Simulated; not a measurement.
Reactions of C$_{2}$H$_{10}$BNSi, SMILES `BN([SiH3])CC`.

Calculated with an electronic-structure code (gas phase, PBE0-D4/def2-TZVP geometries, no zero-point term in ΔE). CCSD(T)/CBS adds triple-zeta CCSD(T) − MP2 to the extrapolated MP2 energy (def2 sets, frozen cores). This one scheme is used for every species. DFT in def2-TZVPP. B3LYP here is the variant with VWN-RPA as its local correlation; programs differ in this. Triplets are unrestricted, without spin–orbit coupling. def2 core potentials past Kr. For In outer-core shells are correlated without core-valence functions, which leaves a few kJ/mol of doubt a bond. One conformer a species, not always the lowest.

| reaction | ωB97X-V (kJ/mol) | B3LYP-D4 (kJ/mol) | ωB97M-V (kJ/mol) | MP2/CBS(def2) (kJ/mol) | CCSD(T)/CBS(def2) (kJ/mol) |
| --- | --- | --- | --- | --- | --- |
| `BN([SiH3])CC` + `[OH][In]([OH])[Cl]` → `[OH][In]([Cl])[O][SiH3]` + `BNCC` | -65 | -64 | -64 | -63 | -65 |
| `BN([SiH3])CC` + `OBF` → `CCOBF` + `BN[SiH3]` | 11 | 11 | 12 | 21 | 16 |
| `BN([SiH3])CC` + H₂ → `BN(C)[SiH3]` + CH₄ | -62 | -65 | -63 | -57 | -61 |
| `BN([SiH3])CC` → `BN(C)[SiH3]` + `[CH2]` (triplet) | 452 | 434 | 444 | 456 | 442 |

Largest T1 diagnostic: 0.016, for `[OH][In]([OH])[Cl]`.

Wall-clock times of runs on species here (2 to 15 atoms): PBE0-D4/def2-TZVPP single point (11 runs), 0.05 to 7 s each; PBE0-D4/def2-TZVP vibrational analysis (10 runs), 0.15 s to 7.2 min each. They ran on 2 to 4 threads of various AMD EPYC and Arm Neoverse processors (where recorded). Some hosts were shared, so the times are rough. The program was a development build.
